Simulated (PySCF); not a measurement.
CH6F2GeOSi

The system: CH6F2GeOSi, a small molecule; neutral, singlet. The structure, one conformer, was relaxed in the gas phase by PBE0-D3(BJ)/def2-SVP. No frequency run checks that it is a minimum.

SMILES: F[C](F)([GeH3])O[SiH3]

Coordinates in Å:
```
C1     -0.472    0.078   -0.400
O2      0.654   -0.361    0.195
Si3     2.237    0.101   -0.230
Ge4    -2.076   -0.279    0.725
F5     -0.613   -0.510   -1.618
F6     -0.360    1.416   -0.662
H7      2.399    0.116   -1.710
H8      2.546    1.440    0.341
H9      3.096   -0.937    0.392
H10    -1.903    0.482    2.046
H11    -3.315    0.217   -0.033
H12    -2.153   -1.791    0.969
```

Shieldings: GIAO PBE0/pcSseg-1. Shifts are against computed references at the same level: C TMS (σ 184.4 ppm), H TMS (σ 31.27 ppm), Si TMS (σ 352.0 ppm). Core levels by delta-SCF with SCAN, pcX-2 on the ionised atom and pcseg-1 elsewhere, spin-free X2C (2p3/2 is the spin-free 2p value less a third of a first-order spin-orbit splitting); from the vacuum level, for chosen atoms.

Question: Give the shieldings and core levels atom by atom.

Answer: 
| atoms | bonded to | σ (ppm) | δ (ppm) | core level (eV) |
| --- | --- | --- | --- | --- |
| C1 | 2 F + 1 Ge + 1 O | 52.9 | 131.5 | 1s 296.39 |
| O2 | 1 C + 1 Si | 225.0 | - | 1s 539.06 |
| Si3 | 1 O + 3 H | 386.8 | -34.8 | 2p3/2 107.97 |
| Ge4 | 1 C + 3 H | 1556.7 | - | - |
| F5 | 1 C | 238.6 | - | 1s 692.94 |
| F6 | 1 C | 240.5 | - | 1s 693.01 |
| H7 H8 H9 | 1 Si | 26.38 | 4.89 | - |
| H10 H11 H12 | 1 Ge | 27.15 | 4.12 | - |

Values are those of this one static structure, with the three H of a rotating XH3 group averaged; atoms that internal rotation interchanges would show their mean in an NMR spectrum.

Question: By CAM-B3LYP/def2-SVPD (TDDFT singlets, Tamm-Dancoff triplets, ionisation by delta-SCF), where does absorption start, and what does vertical ionisation take?

Answer: The lowest singlet lies at 7.91 eV (f 0.032), the strongest of the first 6 at 8.74 eV (f 0.216), the lowest triplet at 7.49 eV; vertical ionisation takes 11.01 eV.

Shieldings and excitations lack spin-orbit coupling, which matters at and next to atoms heavier than Zn.

The 3 runs behind this took 4.5 min in all, one thread each of Arm Neoverse V1 on a shared host, launched as `OMP_NUM_THREADS=1 python cluster_run.py task.json out`.
